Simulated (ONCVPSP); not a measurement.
# PW91 ONCV dataset for arsenic (As), scalar-relativistic all-electron reference.

arsenic (As), optimised norm-conserving Vanderbilt (ONCV), made with ONCVPSP 4.0.1 (PW91, scalar-relativistic). Core [Ar] 3d10, reference 4s2 4p1 (charge +2). Waves: 4s: rc 1.30 bohr, ncon 4, nbas 7, qcut 6.4 1/bohr, 2 projectors, debl 3.3 Ha; 4p: rc 1.45 bohr, ncon 4, nbas 7, qcut 5.8 1/bohr, 2 projectors, debl 3.9 Ha; d scattering state at 0.1 Ha: rc 1.10 bohr, ncon 5, nbas 10, qcut 9.1 1/bohr, 2 projectors, debl 0.6 Ha. Local part: polynomial inside 0.75 bohr (lpopt 5, dvloc0 6 Ha). Core correction: polynomial model core, fcfact 0.45.

All-electron outer shells of the reference configuration (PW91, scalar-relativistic, ld1.x):

```
shell  level (eV)  outermost node (bohr)  outermost maximum (bohr)
   3p     -155.12                   0.22                      0.52
   3d      -62.06                      –                      0.47
   4s      -33.57                   0.73                      1.57
   4p      -22.76                   0.77                      1.83
```

Is a potential produced?

No. ONCVPSP 4.0.1 stopped with "ERROR pspot: first pseudo wave function has node, program will stop": the optimised pseudo-wave of the first projector has a node, so the radial equation cannot be inverted for a potential. It happened in the s channel.

Time and hardware: the ONCVPSP run behind this lasted 0.22 s of wall time on one thread (processor not recorded).
